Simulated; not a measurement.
Start from `C=C=[C](F)[SnH3]` and change one atom or group to get `C=C=C(N)F`.

PBE0-D4/def2-TZVP geometries, multiplicity 1. Each molecule was computed in one conformer, which needn't be the lowest.

Elements past krypton have def2 core potentials.

| property | `C=C=[C](F)[SnH3]` |
| --- | --- |
| HOMO energy (B3LYP/def2-TZVPP) / eV | -7.23 |
| HOMO–LUMO gap (ωB97M-V/def2-TZVPP) / eV | 10.64 |
| HOMO–LUMO gap (B3LYP/def2-TZVPP) / eV | 6.12 |
| LUMO energy (PBE0/def2-TZVPP) / eV | -0.88 |
| HOMO energy (ωB97M-V/def2-TZVPP) / eV | -9.64 |
| HOMO energy (PBE0/def2-TZVPP) / eV | -7.44 |

Q: Give the same properties after the change, and the shifts. (Best estimate.)

A: the program gave:
```csv
property,`C=C=C(N)F`,shift
HOMO energy (B3LYP/def2-TZVPP) / eV,-6.15,1.08
HOMO–LUMO gap (ωB97M-V/def2-TZVPP) / eV,10.34,-0.30
HOMO–LUMO gap (B3LYP/def2-TZVPP) / eV,5.57,-0.55
LUMO energy (PBE0/def2-TZVPP) / eV,-0.34,0.54
HOMO energy (ωB97M-V/def2-TZVPP) / eV,-8.54,1.10
HOMO energy (PBE0/def2-TZVPP) / eV,-6.34,1.10
```

With PBE0 the HOMO rises by 1.10 eV and the LUMO rises by 0.54 eV, so the gap narrows by about 0.56 eV. PBE moves the HOMO by 1.09 eV and ωB97M-V by 1.10 eV.

B3LYP here is the variant with VWN-RPA as its local correlation; programs differ in this.

Positive LUMOs are unbound, so they and the gaps depend on the basis.

Wall-clock times of runs on species here (9 to 10 atoms): PBE0-D4/def2-TZVPP single point (2 runs), 1.9 to 3.1 s each on 2 to 4 threads; PBE0-D4/def2-TZVP vibrational analysis, 2.5 min on 2 threads. They ran on AMD EPYC 9R45 or Arm Neoverse V1. The hosts were shared with other jobs. The program was a development build.
